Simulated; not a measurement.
Program: an electronic-structure code. Geometries: PBE0-D4/def2-TZVP. ΔE: electronic, gas phase. CCSD(T)/CBS adds triple-zeta CCSD(T) − MP2 to the extrapolated MP2 energy (def2 sets, frozen cores). DFT in def2-TZVPP. One conformer a species, not always the lowest.

`[CH3][Al]([CH3])[CH2]F` + `O[SiH2][SiH3]` → `CO[SiH2][SiH3]` + `[CH3][AlH][CH2]F`  (substitution at a C–Al bond)

| species | LDA (SPW92) energy (Eh) |
| --- | --- |
| `[CH3][Al]([CH3])[CH2]F` | -458.66700 |
| `O[SiH2][SiH3]` | -654.98417 |
| `CO[SiH2][SiH3]` | -693.91864 |
| `[CH3][AlH][CH2]F` | -419.69522 |

(1) Work out ΔE.

Largest T1 diagnostic among the species: 0.012.

Answers

(1) ΔE = (-693.91864) + (-419.69522) − (-458.66700) − (-654.98417) = 0.03731 Eh = +1.02 eV. CCSD(T)/CBS gives +1.03 eV.

At CCSD(T), def2-SVP lies −0.26 eV from the extrapolated value and def2-TZVPP −0.04 eV. In def2-TZVPP, CCSD(T) changes the Hartree–Fock value by +0.18 eV (the triples alone add +0.02 eV) and MP2 changes it by +0.25 eV. Leaving LDA and LC-ωPBE aside and taking each functional with its dispersion term where it has one, the values, not all of them listed here, spread over 0.12 eV, from B97M-V to r2SCAN-D4.

Wall times of runs on species here (9 to 13 atoms): LC-wPBE/def2-TZVPP single point (2 runs), 2.2 to 3.1 s each; PBE0-D4/def2-TZVP vibrational analysis (4 runs), 80 s to 2.9 min each. They ran on 2 to 4 threads of AMD EPYC 7R13 or Arm Neoverse V2 (where recorded). Some hosts were shared with other jobs. The program was a development build.
